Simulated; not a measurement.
# Molecular dynamics of Cl₂H₂OSn

Input file:

```yaml
crystal:
  periodic: [false, false, false]
  atoms:
    - { symbol: Sn, position_ang: [0.08555, -0.033983, 0.058534] }
    - { symbol: Cl, position_ang: [0.10269, 0.109351, 2.398598] }
    - { symbol: H, position_ang: [1.721444, 0.017665, -0.5115] }
    - { symbol: Cl, position_ang: [-1.241816, 1.727094, -0.713731] }
    - { symbol: O, position_ang: [-0.751024, -1.661567, -0.573332] }
    - { symbol: H, position_ang: [-1.705498, -1.711908, -0.386797] }
basis:
  gaussian: { orbitals: def2-SVP }
hamiltonian:
  xc: pbe0
md:
  timestep: 0.5
  n_steps: 100
  ensemble: nve
  temperature: 200.0
  initial_velocities: maxwell_boltzmann
  seed: 479109
  masses: [{ species: H, mass: 10.0 }]
```

Launched with:

```bash
$ dft run input.yaml --threads 1 --pin off --max-ram 2048MiB --backend cpu --events-out ev --progress --plain --runs-dir out
```

It goes on from the last frame of an earlier run, with new velocities.

Output, in part (one step line in 2, the closing report, with atoms numbered from 0):

```
md step     0: t =     0.00 fs  T =   200.0 K  F+E_penalty+E_count = -32939.04385522 eV  E_kin = 0.103408 eV  conserved = -32938.94044722 eV  (26 SCF iters)
md step     2: t =     1.00 fs  T =   207.2 K  F+E_penalty+E_count = -32939.04758188 eV  E_kin = 0.107113 eV  conserved = -32938.94046878 eV  (24 SCF iters)
md step     4: t =     2.00 fs  T =   204.6 K  F+E_penalty+E_count = -32939.04624986 eV  E_kin = 0.105782 eV  conserved = -32938.94046765 eV  (24 SCF iters)
md step     6: t =     3.00 fs  T =   192.6 K  F+E_penalty+E_count = -32939.04004350 eV  E_kin = 0.099603 eV  conserved = -32938.94044063 eV  (22 SCF iters)
md step     8: t =     4.00 fs  T =   174.7 K  F+E_penalty+E_count = -32939.03073288 eV  E_kin = 0.090338 eV  conserved = -32938.94039509 eV  (22 SCF iters)
md step    10: t =     5.00 fs  T =   156.3 K  F+E_penalty+E_count = -32939.02118627 eV  E_kin = 0.080838 eV  conserved = -32938.94034876 eV  (22 SCF iters)
md step    12: t =     6.00 fs  T =   143.0 K  F+E_penalty+E_count = -32939.01427894 eV  E_kin = 0.073956 eV  conserved = -32938.94032244 eV  (22 SCF iters)
md step    14: t =     7.00 fs  T =   137.9 K  F+E_penalty+E_count = -32939.01164413 eV  E_kin = 0.071316 eV  conserved = -32938.94032836 eV  (22 SCF iters)
md step    16: t =     8.00 fs  T =   140.4 K  F+E_penalty+E_count = -32939.01293427 eV  E_kin = 0.072571 eV  conserved = -32938.94036297 eV  (22 SCF iters)
md step    18: t =     9.00 fs  T =   146.3 K  F+E_penalty+E_count = -32939.01603180 eV  E_kin = 0.075622 eV  conserved = -32938.94040932 eV  (22 SCF iters)
md step    20: t =    10.00 fs  T =   150.2 K  F+E_penalty+E_count = -32939.01808106 eV  E_kin = 0.077635 eV  conserved = -32938.94044631 eV  (22 SCF iters)
md step    22: t =    11.00 fs  T =   147.6 K  F+E_penalty+E_count = -32939.01675026 eV  E_kin = 0.076290 eV  conserved = -32938.94046020 eV  (22 SCF iters)
md step    24: t =    12.00 fs  T =   136.6 K  F+E_penalty+E_count = -32939.01109883 eV  E_kin = 0.070650 eV  conserved = -32938.94044844 eV  (22 SCF iters)
md step    26: t =    13.00 fs  T =   118.7 K  F+E_penalty+E_count = -32939.00177227 eV  E_kin = 0.061355 eV  conserved = -32938.94041765 eV  (22 SCF iters)
md step    28: t =    14.00 fs  T =    97.2 K  F+E_penalty+E_count = -32938.99062341 eV  E_kin = 0.050245 eV  conserved = -32938.94037881 eV  (22 SCF iters)
md step    30: t =    15.00 fs  T =    76.8 K  F+E_penalty+E_count = -32938.98004701 eV  E_kin = 0.039704 eV  conserved = -32938.94034269 eV  (22 SCF iters)
md step    32: t =    16.00 fs  T =    61.9 K  F+E_penalty+E_count = -32938.97230005 eV  E_kin = 0.031983 eV  conserved = -32938.94031747 eV  (24 SCF iters)
md step    34: t =    17.00 fs  T =    55.4 K  F+E_penalty+E_count = -32938.96897173 eV  E_kin = 0.028664 eV  conserved = -32938.94030795 eV  (23 SCF iters)
md step    36: t =    18.00 fs  T =    58.7 K  F+E_penalty+E_count = -32938.97066485 eV  E_kin = 0.030349 eV  conserved = -32938.94031562 eV  (24 SCF iters)
md step    38: t =    19.00 fs  T =    70.7 K  F+E_penalty+E_count = -32938.97689325 eV  E_kin = 0.036554 eV  conserved = -32938.94033900 eV  (24 SCF iters)
md step    40: t =    20.00 fs  T =    88.6 K  F+E_penalty+E_count = -32938.98618286 eV  E_kin = 0.045809 eV  conserved = -32938.94037343 eV  (24 SCF iters)
md step    42: t =    21.00 fs  T =   108.2 K  F+E_penalty+E_count = -32938.99636739 eV  E_kin = 0.055956 eV  conserved = -32938.94041171 eV  (23 SCF iters)
md step    44: t =    22.00 fs  T =   125.0 K  F+E_penalty+E_count = -32939.00506269 eV  E_kin = 0.064619 eV  conserved = -32938.94044413 eV  (22 SCF iters)
md step    46: t =    23.00 fs  T =   135.0 K  F+E_penalty+E_count = -32939.01027399 eV  E_kin = 0.069813 eV  conserved = -32938.94046105 eV  (22 SCF iters)
md step    48: t =    24.00 fs  T =   136.5 K  F+E_penalty+E_count = -32939.01101490 eV  E_kin = 0.070560 eV  conserved = -32938.94045503 eV  (22 SCF iters)
md step    50: t =    25.00 fs  T =   130.2 K  F+E_penalty+E_count = -32939.00773533 eV  E_kin = 0.067310 eV  conserved = -32938.94042563 eV  (22 SCF iters)
md step    52: t =    26.00 fs  T =   119.8 K  F+E_penalty+E_count = -32939.00231029 eV  E_kin = 0.061928 eV  conserved = -32938.94038219 eV  (22 SCF iters)
md step    54: t =    27.00 fs  T =   110.4 K  F+E_penalty+E_count = -32938.99744405 eV  E_kin = 0.057102 eV  conserved = -32938.94034198 eV  (22 SCF iters)
md step    56: t =    28.00 fs  T =   106.9 K  F+E_penalty+E_count = -32938.99561516 eV  E_kin = 0.055293 eV  conserved = -32938.94032260 eV  (19 SCF iters)
md step    58: t =    29.00 fs  T =   111.6 K  F+E_penalty+E_count = -32938.99800897 eV  E_kin = 0.057676 eV  conserved = -32938.94033283 eV  (21 SCF iters)
md step    60: t =    30.00 fs  T =   123.1 K  F+E_penalty+E_count = -32939.00399124 eV  E_kin = 0.063624 eV  conserved = -32938.94036736 eV  (22 SCF iters)
md step    62: t =    31.00 fs  T =   137.3 K  F+E_penalty+E_count = -32939.01141763 eV  E_kin = 0.071007 eV  conserved = -32938.94041023 eV  (22 SCF iters)
md step    64: t =    32.00 fs  T =   149.2 K  F+E_penalty+E_count = -32939.01759300 eV  E_kin = 0.077149 eV  conserved = -32938.94044378 eV  (24 SCF iters)
md step    66: t =    33.00 fs  T =   154.5 K  F+E_penalty+E_count = -32939.02035656 eV  E_kin = 0.079900 eV  conserved = -32938.94045669 eV  (23 SCF iters)
md step    68: t =    34.00 fs  T =   151.5 K  F+E_penalty+E_count = -32939.01879994 eV  E_kin = 0.078353 eV  conserved = -32938.94044710 eV  (27 SCF iters)
md step    70: t =    35.00 fs  T =   141.2 K  F+E_penalty+E_count = -32939.01341722 eV  E_kin = 0.072997 eV  conserved = -32938.94042065 eV  (24 SCF iters)
md step    72: t =    36.00 fs  T =   126.5 K  F+E_penalty+E_count = -32939.00578372 eV  E_kin = 0.065397 eV  conserved = -32938.94038646 eV  (24 SCF iters)
md step    74: t =    37.00 fs  T =   111.5 K  F+E_penalty+E_count = -32938.99799853 eV  E_kin = 0.057645 eV  conserved = -32938.94035368 eV  (24 SCF iters)
md step    76: t =    38.00 fs  T =   100.1 K  F+E_penalty+E_count = -32938.99210721 eV  E_kin = 0.051778 eV  conserved = -32938.94032930 eV  (24 SCF iters)
md step    78: t =    39.00 fs  T =    95.4 K  F+E_penalty+E_count = -32938.98963771 eV  E_kin = 0.049320 eV  conserved = -32938.94031808 eV  (24 SCF iters)
md step    80: t =    40.00 fs  T =    98.6 K  F+E_penalty+E_count = -32938.99129915 eV  E_kin = 0.050977 eV  conserved = -32938.94032180 eV  (24 SCF iters)
md step    82: t =    41.00 fs  T =   109.3 K  F+E_penalty+E_count = -32938.99685604 eV  E_kin = 0.056516 eV  conserved = -32938.94033985 eV  (24 SCF iters)
md step    84: t =    42.00 fs  T =   125.3 K  F+E_penalty+E_count = -32939.00517382 eV  E_kin = 0.064805 eV  conserved = -32938.94036866 eV  (24 SCF iters)
md step    86: t =    43.00 fs  T =   143.2 K  F+E_penalty+E_count = -32939.01444164 eV  E_kin = 0.074039 eV  conserved = -32938.94040225 eV  (24 SCF iters)
md step    88: t =    44.00 fs  T =   158.9 K  F+E_penalty+E_count = -32939.02256992 eV  E_kin = 0.082138 eV  conserved = -32938.94043209 eV  (24 SCF iters)
md step    90: t =    45.00 fs  T =   168.8 K  F+E_penalty+E_count = -32939.02773355 eV  E_kin = 0.087285 eV  conserved = -32938.94044868 eV  (24 SCF iters)
md step    92: t =    46.00 fs  T =   171.2 K  F+E_penalty+E_count = -32939.02895950 eV  E_kin = 0.088515 eV  conserved = -32938.94044458 eV  (24 SCF iters)
md step    94: t =    47.00 fs  T =   166.6 K  F+E_penalty+E_count = -32939.02656667 eV  E_kin = 0.086148 eV  conserved = -32938.94041875 eV  (24 SCF iters)
md step    96: t =    48.00 fs  T =   158.3 K  F+E_penalty+E_count = -32939.02221030 eV  E_kin = 0.081831 eV  conserved = -32938.94037888 eV  (23 SCF iters)
md step    98: t =    49.00 fs  T =   150.9 K  F+E_penalty+E_count = -32939.01836516 eV  E_kin = 0.078024 eV  conserved = -32938.94034131 eV  (24 SCF iters)
md step   100: t =    50.00 fs  T =   148.9 K  F+E_penalty+E_count = -32939.01733139 eV  E_kin = 0.077008 eV  conserved = -32938.94032369 eV  (27 SCF iters)
Total energy: -32939.01735834 eV, -1210.4865610511 hartree
Atom 0 at     0.101340    -0.015249     0.057221 Å, force     0.375587     0.160997    -0.410512 eV/Å
Atom 1 at     0.079699     0.042111     2.380170 Å, force    -0.034582     0.077396     0.227568 eV/Å
Atom 2 at     1.746876     0.018383    -0.510713 Å, force    -0.628173     0.006191     0.120123 eV/Å
Atom 3 at    -1.261076     1.727373    -0.750426 Å, force     0.215018    -0.097772     0.128928 eV/Å
Atom 4 at    -0.794710    -1.657483    -0.512852 Å, force     1.680011    -0.108196    -0.508334 eV/Å
Atom 5 at    -1.698697    -1.704178    -0.273351 Å, force    -1.607862    -0.038616     0.442226 eV/Å
Dipole moment:     0.144523    -0.081191    -0.112275 e Å
```

All steps were run. The conserved energy stayed within 0.024 meV per atom of its start (net change 0.02 meV per atom), so the integration is sound. A run of 0.05 ps of so small a system gives no equilibrium averages.

The same pairs are bonded in the first frame and the last. Pairs count as bonded within 1.25 times the sum of covalent radii (0.12 Å more for H–H).

Last frame:

```xyz
6
Properties=species:S:1:pos:R:3
Sn 0.101 -0.015 0.057
Cl 0.080 0.042 2.380
H 1.747 0.018 -0.511
Cl -1.261 1.727 -0.750
O -0.795 -1.657 -0.513
H -1.699 -1.704 -0.273
```

The run took 3.7 min on 1 thread of Intel(R) Xeon(R) 6975P-C (Granite Rapids), on a shared host, peak memory 0.2 GiB.
